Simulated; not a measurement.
mer-VBr3(THF)3 (C₁₂H₂₄Br₃O₃V). The state is a triplet with charge 0. Geometry PBE-D4/def2-SVP, basis def2-TZVP.

| atom | x (Å) | y (Å) | z (Å) |
| --- | --- | --- | --- |
| Br1 | 1.506 | 2.013 | -0.170 |
| Br2 | -1.811 | -1.698 | -0.421 |
| Br3 | -1.300 | 1.332 | -2.507 |
| C4 | 1.206 | -1.927 | 1.155 |
| C5 | 1.956 | -1.996 | 2.481 |
| C6 | 1.076 | -1.128 | 3.393 |
| C7 | 0.673 | 0.007 | 2.459 |
| C8 | -2.926 | 0.983 | 1.087 |
| C9 | -3.579 | 2.202 | 1.722 |
| C10 | -3.010 | 3.334 | 0.858 |
| C11 | -1.561 | 2.903 | 0.664 |
| C12 | 2.289 | -0.328 | -2.317 |
| C13 | 2.709 | -1.307 | -3.403 |
| C14 | 1.359 | -1.642 | -4.047 |
| C15 | 0.435 | -1.747 | -2.839 |
| O16 | 0.596 | -0.609 | 1.147 |
| O17 | -1.586 | 1.434 | 0.715 |
| O18 | 1.006 | -0.836 | -1.837 |
| V19 | -0.286 | 0.295 | -0.553 |
| H20 | 1.847 | -2.009 | 0.256 |
| H21 | 0.386 | -2.674 | 1.073 |
| H22 | 2.074 | -3.036 | 2.842 |
| H23 | 2.967 | -1.549 | 2.382 |
| H24 | 0.182 | -1.698 | 3.723 |
| H25 | 1.603 | -0.762 | 4.296 |
| H26 | -0.314 | 0.459 | 2.677 |
| H27 | 1.429 | 0.821 | 2.402 |
| H28 | -2.812 | 0.105 | 1.750 |
| H29 | -3.454 | 0.655 | 0.168 |
| H30 | -4.684 | 2.139 | 1.699 |
| H31 | -3.263 | 2.316 | 2.781 |
| H32 | -3.530 | 3.367 | -0.121 |
| H33 | -3.088 | 4.336 | 1.325 |
| H34 | -1.128 | 3.202 | -0.308 |
| H35 | -0.889 | 3.248 | 1.476 |
| H36 | 2.970 | -0.260 | -1.448 |
| H37 | 2.135 | 0.698 | -2.714 |
| H38 | 3.438 | -0.859 | -4.106 |
| H39 | 3.171 | -2.216 | -2.960 |
| H40 | 1.031 | -0.809 | -4.703 |
| H41 | 1.367 | -2.572 | -4.648 |
| H42 | -0.604 | -1.427 | -3.037 |
| H43 | 0.417 | -2.761 | -2.390 |

| run | HOMO (eV) | LUMO (eV) |
| --- | --- | --- |
| A | -4.02 | -3.47 |
| B | -6.37 | -2.73 |
| C | -4.14 | -3.68 |
| D | -4.86 | -3.75 |

Single mean-field runs in def2-TZVP are fitted with def2-universal-jkfit.

HOMO and LUMO are taken over both spins.

Task: The runs used BLYP, PBE, PBE0, r2SCAN. Estimate which is which.

Result: A BLYP (0 % exact exchange); B PBE0 (25 % exact exchange); C PBE (0 % exact exchange); D r2SCAN (0 % exact exchange). Exact exchange lowers occupied and raises empty levels; among semilocal functionals meta-GGAs tend to open the gap a little, and such runs are hard to tell apart. The gap grows from 0.47 eV (PBE) to 3.64 eV (PBE0).

Cost: 4 timed runs behind this (inputs of 43 atoms) took 7 to 14 s of wall time each, on one NVIDIA H100 GPU, with 4 threads of AMD EPYC 7R13. Among them: PBE-D4/def2-TZVP single point, 7.5 s. Launch command: `dft run in.yaml --threads 4 --pin off --events-out ev --progress --plain --max-ram 46080MiB --backend cuda --devices 0, --max-vram 37GiB`. The hosts and some GPUs were shared with other jobs. The program was a development build.
